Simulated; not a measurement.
## Nudged elastic band run: AlBrClHO

Input:

```yaml
crystal:
  periodic: [false, false, false]
  atoms:
    - { symbol: O, position_ang: [0.393341, 1.2294, 0.305679] }
    - { symbol: Al, position_ang: [0.027348, -0.398407, 0.068869] }
    - { symbol: Cl, position_ang: [0.897816, -1.780762, 1.357129] }
    - { symbol: Br, position_ang: [-1.34049, -1.092985, -1.560993] }
    - { symbol: H, position_ang: [0.071985, 1.969154, -0.212184] }
basis:
  gaussian: { orbitals: def2-SVP }
hamiltonian:
  xc: pbe0
  dispersion: d4
neb:
  order_check: false
  images: 5
  f_tol: 0.05
  max_iterations: 60
  initial_path: idpp
  final_atoms:
    - { symbol: O, position_ang: [0.04834819, 1.31005419, -0.14526785] }
    - { symbol: Al, position_ang: [-0.09327905, -0.36852025, -0.0891288] }
    - { symbol: Cl, position_ang: [0.91832544, -1.50343211, 1.34436869] }
    - { symbol: Br, position_ang: [-1.39816891, -1.36690248, -1.59343375] }
    - { symbol: H, position_ang: [0.57477433, 1.85520065, 0.44196172] }
```

Command:

```bash
$ dft run input.yaml --threads 1 --pin off --max-ram 2048MiB --backend cpu --events-out ev --progress --plain --runs-dir out
```

Output, in part (warnings, iteration lines, the closing report on the highest movable image, with atoms numbered from 0):

```
NEB end point (image 0): max|allowed force component| = 3.565e-3 eV/Å (the criterion of neb.relax_end_points is 1.000e-2)
NEB end point (image 6): max|allowed force component| = 2.555e-3 eV/Å (the criterion of neb.relax_end_points is 1.000e-2)
NEB iter   1: max|band force component| = 7.205e-1 eV/Å  barrier→ = 0.1223 eV  barrier← = 0.1226 eV  Δτ_max = 0.0513 Å  (178 SCF iters)
NEB iter   2: max|band force component| = 1.933e-1 eV/Å  barrier→ = 0.0886 eV  barrier← = 0.0889 eV  CI = image 3  Δτ_max = 0.0147 Å  (141 SCF iters)
NEB iter   3: max|band force component| = 5.973e-2 eV/Å  barrier→ = 0.0878 eV  barrier← = 0.0881 eV  CI = image 3  Δτ_max = 0.0046 Å  (131 SCF iters)
NEB iter   4: max|band force component| = 2.780e-2 eV/Å  barrier→ = 0.0878 eV  barrier← = 0.0881 eV  CI = image 3  Δτ_max = 0.0000 Å  (238 SCF iters)
Total energy: -91200.95553305 eV, -3351.5732976116 hartree
Atom 0 at     0.165966     1.216588     0.018341 Å, force     0.001857    -0.000180     0.001412 eV/Å
Atom 1 at    -0.023470    -0.419041     0.007293 Å, force    -0.000104    -0.001358     0.000380 eV/Å
Atom 2 at     0.960133    -1.608731     1.410960 Å, force    -0.000467     0.000718    -0.000674 eV/Å
Atom 3 at    -1.334689    -1.418757    -1.501602 Å, force    -0.000255    -0.000167    -0.000291 eV/Å
Atom 4 at     0.282060     2.156340     0.023508 Å, force    -0.001032     0.000988    -0.000828 eV/Å
Dipole moment:     0.045619     0.494806    -0.015892 e Å
```

The forces met the threshold. A vibrational analysis at the climbing image gives one clearly imaginary mode, 352i cm⁻¹: a first-order saddle point.

Final band (atoms are numbered from 1 in the order of the input):

```tsv
image	path coordinate (Å)	energy (eV)	angle H5–O1–Al2 (°)
0	0.00	0.000	127
1	0.21	0.019	140
2	0.42	0.064	158
3	0.64	0.088	180
4	0.85	0.065	158
5	1.06	0.020	140
6	1.27	0.000	126
```

Time of the run: 40 s on 1 thread of AMD EPYC 9R45 96-Core Processor (Zen 5) (shared host), peak memory 0.2 GiB.
